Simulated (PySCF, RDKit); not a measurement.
Positional isomers: silole methyl+methyl+methyl+methyl. All species are isolated molecules in the gas phase. Strings in code marks are SMILES.

Quantity: electronic energy of isomers of C8H14Si relative to `CC1=C[Si](C)(C)C=C1C`, in eV. Force-field values (RDKit) are differences of steric energies, which aren't made for comparing isomers with other bonds.

Level 1: B3LYP/3-21G // B3LYP-D3(BJ)/def2-SVP (PySCF)
Level 2: B3LYP/6-31G* // B3LYP-D3(BJ)/def2-SVP (PySCF)
Level 3: PBE/6-31G* // B3LYP-D3(BJ)/def2-SVP (PySCF)
Level 4: UFF, relaxed from the DFT geometry (RDKit)

```json
[
 {"species": "`CC1=C(C)[Si](C)(C)C=C1`", "level 1": "0.044", "level 2": "0.081", "level 3": "0.066", "level 4": "-0.058"},
 {"species": "`CC1=C[Si@@H](C)C(C)=C1C`", "level 1": "0.48", "level 2": "0.318", "level 3": "0.288", "level 4": "0.099"},
 {"species": "`CC1=CC(C)=C(C)[Si@@H]1C`", "level 1": "0.48", "level 2": "0.323", "level 3": "0.296", "level 4": "-0.007"}
]
```
